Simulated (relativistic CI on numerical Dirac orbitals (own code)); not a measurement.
# Radial parameters of Th LVI

Method of calculation: Dirac-Coulomb-Breit CI, KLI orbitals optimised for each configuration, model QED (radiative potential, 1s self-energy scaled to tabulated hydrogen-like ionisation energies), unscaled Slater integrals (own radial code, finite nucleus).

Slater integrals F^k, G^k are unscaled and averaged over j, outside the closed core [Ar] 3d10; ζ comes from projecting the Hamiltonian with its Breit term on Σ l·s of the shell.

- 4s²4p⁵: ζ(4p) = 1.4507e+06 cm⁻¹; <r>(4p) = 0.311, <r^2>(4p) = 0.1099 (bohr units).
- 4s²4p⁴4d: F^2(4p,4p) = 323680, ζ(4p) = 1.4521e+06, F^2(4p,4d) = 320260, G^1(4p,4d) = 392500, G^3(4p,4d) = 252480, ζ(4d) = 178350 cm⁻¹; <r>(4p) = 0.311, <r^2>(4p) = 0.1099, <r>(4d) = 0.3089, <r^2>(4d) = 0.1093 (bohr units).
- 4s²4p⁴4f: F^2(4p,4p) = 323530, ζ(4p) = 1.4487e+06, F^2(4p,4f) = 327530, G^2(4p,4f) = 243430, G^4(4p,4f) = 182860, ζ(4f) = 36808 cm⁻¹; <r>(4p) = 0.3112, <r^2>(4p) = 0.11, <r>(4f) = 0.2822, <r^2>(4f) = 0.08959 (bohr units).

Averages of the first 10 configurations, taken without configuration mixing, which lowers the lowest level and can move excited configurations by several eV; other configurations of the list can lie among them:

| Configuration | Parity | States | Average energy above the lowest level (eV) |
| --- | --- | --- | --- |
| 4s²4p⁵ | odd | 6 | 91.5 |
| 4s4p⁶ | even | 2 | 434.8 |
| 4s²4p⁴4d | even | 150 | 433.2 |
| 4s²4p⁴4f | odd | 210 | 715.6 |
| 4s4p⁵4d | odd | 120 | 770.2 |
| 4s4p⁵4f | even | 168 | 1052.9 |
| 4s²4p³4d4f | even | 2800 | 1058.4 |
| 4p⁶4d | even | 10 | 1121.8 |
| 4s4p⁴4d² | even | 1350 | 1109.8 |
| 4p⁶4f | odd | 14 | 1404.8 |

The calculation behind this took 1.2 s (wall time) on one thread of Intel Xeon 6975P-C (Granite Rapids). The host was shared with other jobs.
